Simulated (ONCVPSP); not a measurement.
## Pseudopotential generation for Ti: ONCV, LDA (Perdew-Zunger), scalar-relativistic.

ONCVPSP 4.0.1 was run on this input:

```
# ATOM AND REFERENCE CONFIGURATION
# atsym  z   nc   nv     iexc    psfile
  Ti 22.00    5    1        3      upf
#
#   n    l    f
    1    0    2.00
    2    0    2.00
    2    1    6.00
    3    0    2.00
    3    1    6.00
    3    2    2.00
#
# PSEUDOPOTENTIAL AND OPTIMIZATION
# lmax
    2
#
#   l,   rc,      ep,       ncon, nbas, qcut
    0    1.45    0.27    3    7    3.50
    1    1.65    0.27    5    9    5.60
    2    1.55    0.00    5   10    9.10
#
# LOCAL POTENTIAL
# lloc, lpopt,  rc(5),   dvloc0
    4    5    1.20    1.00
#
# VANDERBILT-KLEINMAN-BYLANDER PROJECTORs
# l, nproj, debl
    0    2    3.70
    1    2    2.00
    2    2    3.30
#
# MODEL CORE CHARGE
# icmod, fcfact, rcfact
    0    0.00    0.00
#
# LOG DERIVATIVE ANALYSIS
# epsh1, epsh2, depsh
   -2.00    5.00    0.02
#
# OUTPUT GRID
# rlmax, drl
    6.00    0.01
#
# TEST CONFIGURATIONS
# ncnf
    4
# nvcnf
#   n    l    f
    2
    3    2    2.00
    4    0    2.00
#
    2
    3    2    2.00
    4    0    1.00
#
    1
    3    2    1.00
#
    3
    3    2    1.00
    4    0    2.00
    4    1    1.00
#
```

Command:

```bash
oncvpsp.x < Ti.dat > Ti.out
```

Output (shortened: citation, most of the input echo, consistency checks and plot data are left out):

```
ONCVPSP  (Optimized Norm-Conservinng Vanderbilt PSeudopotential)
scalar-relativistic version 4.0.1

#   n    l    f        energy (Ha)
    1    0    2.00    -1.7905709E+02
    2    0    2.00    -2.0264735E+01
    2    1    6.00    -1.6903580E+01
    3    0    2.00    -2.8759750E+00
    3    1    6.00    -2.0125087E+00
    3    2    2.00    -7.3225345E-01

Reference configufation results
  iterations    24
  all-electron total energy (Ha)   -8.50937684D+02

Begin loop to  construct optimized pseudo wave functions
and semi-local pseudopoentials for all angular momenta

   Wellstate for l =  0  n =  5
     eigenvalue =   0.2700
     asymptotic potential =   0.7700
     half-point radius =  3.8938

   Wellstate for l =  0  n =  7
     eigenvalue =   3.9700
     asymptotic potential =   4.4700
     half-point radius =  3.5055

Calculating optimized projector #   1

 for l=   0

    Fraction of norm inside rc  0.040285
    Optimizing pswf for qcut=   3.51 a_B^-1,  ecut=   6.17 Ha
    Residual kinetic energy error=  1.87D-03 Ha
 ERROR pspot:  first pseudo wave function has node,          program will stop
 ERROR pspot: try changing psp parameters for this l
```

The run stopped because the optimised pseudo-wave of the first projector has a node, so the radial equation cannot be inverted for a potential.

The run took about 0.27 s on one core of a shared server CPU.
